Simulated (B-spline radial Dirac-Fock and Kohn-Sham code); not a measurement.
Magnetic form factor of the 5d shell of Fr¹⁸⁺

System: francium as Fr¹⁸⁺, configuration [Xe] 4f14 5d1.

The run's input, task.json:

```json
{"items": [{
  "Z": 87,
  "q": 18,
  "cfg": [[1, 0, 2], [2, 0, 2], [2, 1, 6], [3, 0, 2], [3, 1, 6], [3, 2, 10], [4, 0, 2], [4, 1, 6], [4, 2, 10], [4, 3, 14], [5, 0, 2], [5, 1, 6], [5, 2, 1]],
  "A": 223,
  "rrms": 5.6951,
  "do": ["scatter"],
  "s": [0.0, 0.05, 0.07, 0.08, 0.1, 0.13, 0.16, 0.2, 0.25, 0.31, 0.38, 0.48, 0.59, 0.74, 0.92, 1.15, 1.43, 1.77, 2.21, 2.75, 3.42, 4.26, 5.3],
  "pz": [0, 0.1, 0.13, 0.18, 0.24, 0.32, 0.43, 0.58, 0.78, 1.0, 1.4, 1.9, 2.5, 3.3, 4.5, 6.0, 8.1, 11.0, 14.0, 19.0, 26.0],
  "hv_scatter": [5000, 17479.3, 20000, 50000, 100000, 200000, 500000, 1000000]
}]}
```

Run with: `python xray_run.py task.json out`

Model: Dirac-Fock orbitals of the configuration average with a finite nucleus. Program: a B-spline atomic structure program. ⟨j_K⟩ is the integral of the 5d radial density with the spherical Bessel function j_K(4πsr), s = sin θ/λ.

| s (Å⁻¹) | ⟨j0⟩ | ⟨j2⟩ | ⟨j4⟩ |
| --- | --- | --- | --- |
| 0 | 1.0000 | 0.0000 | 0.0000 |
| 0.05 | 0.9841 | 0.0064 | 0.0000 |
| 0.07 | 0.9690 | 0.0123 | 0.0001 |
| 0.08 | 0.9597 | 0.0160 | 0.0001 |
| 0.1 | 0.9376 | 0.0247 | 0.0002 |
| 0.13 | 0.8964 | 0.0406 | 0.0006 |
| 0.16 | 0.8467 | 0.0595 | 0.0013 |
| 0.2 | 0.7694 | 0.0880 | 0.0031 |
| 0.25 | 0.6602 | 0.1260 | 0.0070 |
| 0.31 | 0.5206 | 0.1703 | 0.0150 |
| 0.38 | 0.3613 | 0.2125 | 0.0292 |
| 0.48 | 0.1691 | 0.2431 | 0.0571 |
| 0.59 | 0.0310 | 0.2319 | 0.0917 |
| 0.74 | -0.0371 | 0.1626 | 0.1271 |
| 0.92 | -0.0126 | 0.0640 | 0.1308 |
| 1.15 | 0.0398 | -0.0046 | 0.0854 |
| 1.43 | 0.0456 | -0.0044 | 0.0231 |

Radial moments of the shell: ⟨r²⟩ = 0.8702, ⟨r⁴⟩ = 1.061, ⟨r⁶⟩ = 1.680 in powers of bohr.

Values without a named source are computed, but for edge energies of neutral atoms, which are taken from tables.
